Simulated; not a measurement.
Input (CCSD(T)/aug-cc-pV(T+d)Z):
A basis named .json is the Basis Set Exchange file of that set.

Input:
```yaml
crystal:
  periodic: [false, false, false]
  atoms:
    - {symbol: F, position_ang: [1.35220294, 0.02690012, -0.15770586]}
    - {symbol: S, position_ang: [-0.03514699, -0.03522348, 0.44455899]}
    - {symbol: F, position_ang: [-0.65725713, 1.17090359, -0.22593232]}
    - {symbol: F, position_ang: [-0.63246229, -1.13518419, -0.40668892]}
basis:
  gaussian:
    orbitals: aug-cc-pV_T+d_Z.json
total_charge: 1
magnetization: {spin_polarized: false}
correlation: {method: ccsd_t, electrons: outside_noble_gas}
```

Output:

```
Functional definition: HF
integrals: 0.74 GiB planned
1204 factors; integrals over basis functions are off by at most 6.3e-4 eV
mean field: 0.72 GiB planned
mean field evaluation 1: about -18922.3631 eV, gradient 6.3e1 eV
mean field evaluation 2: about -18922.5227 eV, gradient 6.4e1 eV
mean field evaluation 4: about -18928.4515 eV, gradient 3.0e0 eV
mean field evaluation 8: about -18928.5151 eV, gradient 2.7e-1 eV
mean field evaluation 16: about -18922.3619 eV, gradient 6.3e1 eV
mean field -18928.51562008 eV, -695.6101188294 hartree, gradient 1.8e-6 eV, S^2 0.000000; 0 other end points of the search recorded, 0 dependent functions left out
8 core orbitals not correlated
reference -18928.51562008 eV, -695.6101188294 hartree; 13, 13 occupied and 172, 172 virtual orbitals, 1204 factors
second order -25.78340864 eV of doubles, -0.00000000 eV of singles
coupled cluster: 1.56 GiB planned
cycle   1  -25.07635081 eV  change    7.1e-1 eV  update   1.2e-1
cycle   2  -25.71750678 eV  change   -6.4e-1 eV  update   4.1e-2
cycle   3  -25.87319872 eV  change   -1.6e-1 eV  update   2.0e-2
cycle   4  -25.84406192 eV  change    2.9e-2 eV  update   5.4e-3
cycle   5  -25.83917026 eV  change    4.9e-3 eV  update   2.6e-3
cycle   6  -25.84261182 eV  change   -3.4e-3 eV  update   7.2e-4
cycle   7  -25.84230176 eV  change    3.1e-4 eV  update   2.8e-4
cycle   8  -25.84216798 eV  change    1.3e-4 eV  update   5.6e-5
cycle   9  -25.84221398 eV  change   -4.6e-5 eV  update   2.3e-5
cycle  10  -25.84221200 eV  change    2.0e-6 eV  update   6.8e-6
perturbative correction -0.99059058 eV, -0.0364035323 hartree
Total energy: -18955.34842267 eV, -696.5962061363 hartree
```

It need not be the lowest isomer of its formula.
